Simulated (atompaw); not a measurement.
gadolinium (Gd) PAW (atompaw): all-electron and pseudo phase curves

```
Element                 : Gd (Z = 64)
Generator               : atompaw 4.2.0.5
Type                    : PAW
Functional              : LDA (PW92)
Relativity              : scalar-relativistic
Frozen core             : [Kr] 4d10
Valence charge          : 18
Reference configuration : 4f7 5s2 5p6 5d1 6s2 6p0
Partial waves           : 5s (bound): rc 2.20 bohr; 6s (bound): rc 2.75 bohr; 5p (bound): rc 2.65 bohr; 6p (bound, empty): rc 2.20 bohr; 5d (bound): rc 2.75 bohr; 5d channel at 0.2 Ry: rc 2.75 bohr; 4f (bound): rc 1.40 bohr; 4f channel at 1.4 Ry: rc 1.40 bohr
Local potential         : troulliermartins scheme with l = 4 at 1 Ry, radius 2.15 bohr
Core correction         : smooth core density matched at 1.65 bohr
Augmentation charge     : gaussian compensation charge, radius 2.05 bohr; PAW radius 2.75 bohr; waves and projectors: custom rrkj gramschmidtortho
```

The phase is arctan(r·u′/u) with u = r·R(r), unwrapped; energies in Ry, scanned from -6 to 5 Ry. A pole is an energy at which the radial function vanishes at the test radius. The pseudo phase is shifted by a multiple of π to meet the all-electron one at the reference energy, and phase errors are pseudo minus all-electron; the curves can meet again beyond the range given. Levels narrower than the energy grid can be missing from the lists of poles.

```
channel  radius (bohr)  reference energy (Ry)  poles, all-electron      poles, pseudo  unbroken range about the reference energy with phases within 0.05 rad  phase error 1 Ry above the reference energy (rad)
      s           2.77                  -0.31          -3.59, 3.02  -3.59, 1.70, 4.83                                                              below 0.4                                             -0.068
      p           2.77                  -0.10          -1.80, 4.48        -1.80, 4.42                                                        the whole range                                             -0.000
      d           2.77                  -0.20                 0.72               0.72                                                              below 2.7                                             -0.000
      f           2.77                  -0.65          -0.62, 3.73        -0.62, 3.73                                                        the whole range                                             +0.000
```

Phases in the d channel:

```csv
E (Ry),all-electron,pseudo
-6.00,1.419,1.419
-5.76,1.416,1.416
-5.52,1.413,1.412
-5.28,1.409,1.408
-5.04,1.405,1.404
-4.80,1.400,1.400
-4.56,1.395,1.395
-4.32,1.390,1.389
-4.08,1.384,1.384
-3.84,1.377,1.377
-3.60,1.370,1.370
-3.36,1.362,1.362
-3.12,1.353,1.352
-2.88,1.342,1.342
-2.64,1.330,1.329
-2.40,1.315,1.315
-2.16,1.297,1.296
-1.92,1.274,1.274
-1.68,1.245,1.245
-1.44,1.205,1.204
-1.20,1.146,1.146
-0.96,1.051,1.050
-0.72,0.869,0.869
-0.48,0.436,0.436
-0.24,-0.478,-0.478
0.00,-1.112,-1.112
0.24,-1.367,-1.367
0.48,-1.493,-1.493
0.72,-1.571,-1.571
0.96,-1.627,-1.628
1.20,-1.674,-1.674
1.44,-1.716,-1.718
1.68,-1.759,-1.762
1.92,-1.807,-1.812
2.16,-1.864,-1.874
2.40,-1.939,-1.958
2.64,-2.047,-2.090
2.88,-2.221,-2.322
3.12,-2.530,-2.780
3.36,-3.064,-3.482
3.60,-3.661,-4.000
3.84,-4.043,-4.262
4.08,-4.252,-4.404
4.32,-4.375,-4.492
4.56,-4.455,-4.552
4.80,-4.511,-4.596
```

Run time: the atompaw run behind this needed 19 s on one thread (processor not recorded).
